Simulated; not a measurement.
The numbers below are computed, except where a source is named.
All-electron atom: Pm13+ in [Kr] 4d10 5s1 5d1 (not the ground configuration). Level of theory: Dirac Kohn-Sham, PBEsol, spin-unpolarised, spherical densities, point nucleus; open shells fill j = l - 1/2 first (a radial shooting solver on a logarithmic mesh with Libxc functionals).

Normalised radial functions P(r) = r R(r) (large component), r in bohr:

```
   r/bohr * 4s1/2, o 4p1/2, + 4d5/2 (the largest magnitude, 1.5, reaches the edge; | marks zero, & curves that meet)
 0.002131                             &  *
 0.002797                             &   *
 0.003672                             +o   *
 0.004819                             +o   *
 0.006326                             +o    *
 0.008303                             + o    *
   0.0109                             +  o   *
  0.01431                             +   o *
  0.01878                             +    *o
  0.02465                             |+*    o
  0.03235                           * |+       o
  0.04246                      *      |  +       o
  0.05574                   *         |    +    o
  0.07375                  *          |      &
   0.0968                        *    o          +
   0.1271                    o        |   *         +
   0.1668              o              |             &
   0.2189               o             |         +     *
   0.2873                           o +   *
   0.3771               *+            |              o
    0.495  *   +                      |                         o
   0.6498    *+                       |                        o
   0.8529           +  *              |              o
    1.119                    +   *    |     o
    1.469                          + *|o
    1.929                            +&
    2.532                             &
    3.323                             &
    4.362                             &
```

4s1/2: eigenvalue -571.74 eV, 3 radial nodes at r = 0.0284, 0.113, 0.307 bohr, <r> = 0.581 bohr, 90 % of the charge inside 0.831 bohr. 4p1/2: eigenvalue -507.68 eV, 2 radial nodes at r = 0.0969, 0.298 bohr, <r> = 0.592 bohr, 90 % of the charge inside 0.856 bohr. 4d5/2: eigenvalue -370.00 eV, 1 radial node at r = 0.286 bohr, <r> = 0.651 bohr, 90 % of the charge inside 0.964 bohr.

Cost: the run behind this took 0.19 s of wall time on one thread (processor not recorded).
